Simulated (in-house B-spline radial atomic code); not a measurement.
Orbital energies and mean radii along the 7-electron series, configuration [He] 2s2 2p3. The effective charge is n√(-2ε), a non-relativistic measure. Computed with an all-electron radial atomic-structure program (B-spline basis): non-relativistic Hartree-Fock, average of the configuration, point nuclei.

For ions that NIST doesn't list, the configuration is carried over from the isoelectronic series.

This level leaves out relativity, spin-orbit splitting included, which matters for heavy ions.

```
   ion    Z  energy of 2p (Eh)  mean radius of 2p (bohr)  energy of 2s (Eh)  mean radius of 2s (bohr)  energy of 1s (Eh)  mean radius of 1s (bohr)  effective charge of 2p
 Db98+  105           -1263.33                  0.049075           -1275.75                  0.058481           -5334.24                  0.014359                  100.53
 Sg99+  106           -1288.59                  0.048598           -1301.14                  0.057917           -5438.02                  0.014223                  101.53
Bh100+  107            -1314.1                   0.04813           -1326.77                  0.057363           -5542.79                  0.014089                  102.53
Hs101+  108           -1339.87                  0.047671           -1352.65                   0.05682           -5648.57                  0.013958                  103.53
Mt102+  109                  ?                         ?                  ?                         ?                  ?                         ?                       ?
Ds103+  110           -1392.14                  0.046779           -1405.17                  0.055763           -5863.11                  0.013703                  105.53
Rg104+  111                  ?                         ?                  ?                         ?                  ?                         ?                       ?
Cn105+  112           -1445.41                   0.04592           -1458.69                  0.054746           -6081.66                  0.013457                  107.53
```

Q: Fill in the row of Mt102+.

A: energy of 2p (Eh): -1365.88; mean radius of 2p (bohr): 0.047221; energy of 2s (Eh): -1378.79; mean radius of 2s (bohr): 0.056287; energy of 1s (Eh): -5755.34; mean radius of 1s (bohr): 0.01383; effective charge of 2p: 104.53.

Q: Fill in the row of Rg104+.

A: energy of 2p (Eh): -1418.65; mean radius of 2p (bohr): 0.046345; energy of 2s (Eh): -1431.81; mean radius of 2s (bohr): 0.05525; energy of 1s (Eh): -5971.89; mean radius of 1s (bohr): 0.013579; effective charge of 2p: 106.53.

Q: How does the screening of 2p change?

A: Z less the effective charge goes from 4.47 at Z = 105 to 4.47 at Z = 112.

Run times: 8 timed runs behind this needed 0.02 to 0.04 s of wall time each (median 0.04 s), on one thread (processor not recorded).
